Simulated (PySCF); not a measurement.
Compound: C₂H₂BBr.
SMILES with atom numbers: `[CH:1]#[C:2][BH:3][Br:4]` (hydrogens: H5 on C1; H6 on B3)

Linear response at CAM-B3LYP/def2-SVPD (PySCF, frozen core in the response, non-relativistic). Isolated species at its PBE0-D3(BJ)/def2-SVP geometry, gas phase. The CAM-B3LYP/def2-SVPD calculation is non-relativistic and has no spin–orbit coupling, an omission that weighs most on bromine.

Static isotropic polarisability: 59.55 au (8.82 Å³), principal values 41.2, 51.2, 86.3 au.

Question: What is the polarisability at 1064 nm and at the sodium D line?

Answer: 60.33 au at 1064 nm (+1.3 %), 62.23 au at 589.3 nm (+4.5 %). The rise at 589.3 nm is 3.45 times that at 1064 nm; a pure ω² law gives 3.26. The lowest singlet lies at 292 nm, shorter than both wavelengths.

Question: What is the isotropic C6 coefficient between two such molecules, C6 = (3/π)∫α(iω)² dω?

Answer: 1208 au (Eh·bohr⁶) by a ten-point quadrature over imaginary frequencies, which is 722 eV·Å⁶ or 69.6 J·nm⁶/mol.

Question: Which effective excitation energy ω̄ makes London's formula C6 = (3/4)α²ω̄ exact here?

Answer: ω̄ = 4·C6/(3α²) = 0.454 Eh = 12.4 eV. A one-pole form α(ω) = α/(1 − ω²/ω̄²) fitted to the 1064 nm value gives 10.3 eV. London's choice of the ionisation energy (10.77 eV, ΔSCF at the same level) gives C6 = 1050 au, 13 % too low.

Question: How many electrons N does the Slater–Kirkwood formula C6 = (3/4)·√N·α^(3/2) need to give this C6?

Answer: N = (4·C6/3)²/α³ = 12.3; the species has 54 electrons in all.

Question: What n − 1 at the D line would an ideal gas of it have at 273.15 K and 1 atm (2.6868 × 10¹⁹ cm⁻³), by n − 1 = 2π·N·α′?

Answer: 15.57 × 10⁻⁴, a formal value whether or not that pressure can be reached.

Question: What molar refraction at the D line follows from R = (4π/3)·N_A·α′, with α′ the polarisability volume?

Answer: α′ = 9.22 Å³ gives R = 23.26 cm³/mol, for isolated, non-vibrating species.

Question: How anisotropic is the static polarisability, by Δα² = ½[(α1 − α2)² + (α2 − α3)² + (α3 − α1)²]?

Answer: Δα = 41.1 au, or 0.69 of the isotropic value.

Question: The lowest 10 singlets have (eV, f): 4.24, 0.000; 4.60, 0.000; 5.26, 0.129; 6.38, 0.069; 6.69, 0.001; 7.10, 0.001; 7.28, 0.024; 7.96, 0.006; 7.99, 0.482; 8.03, 0.045. What share of the static polarisability do they carry in the sum over states α = Σ f/ω²?

Answer: 11.24 au, 18.9 % of α; the largest term, 5.60 au, is that of the state at 7.99 eV. Their oscillator strengths add up to 0.76. Higher states carry the rest.

Time: 93 s of wall time (grids of density and orbitals included); peak memory 0.53 GiB. Hardware: one thread, Arm Neoverse N1 (aarch64), no GPU, on a shared host. This is the whole response run at CAM-B3LYP/def2-SVPD, SCF included.
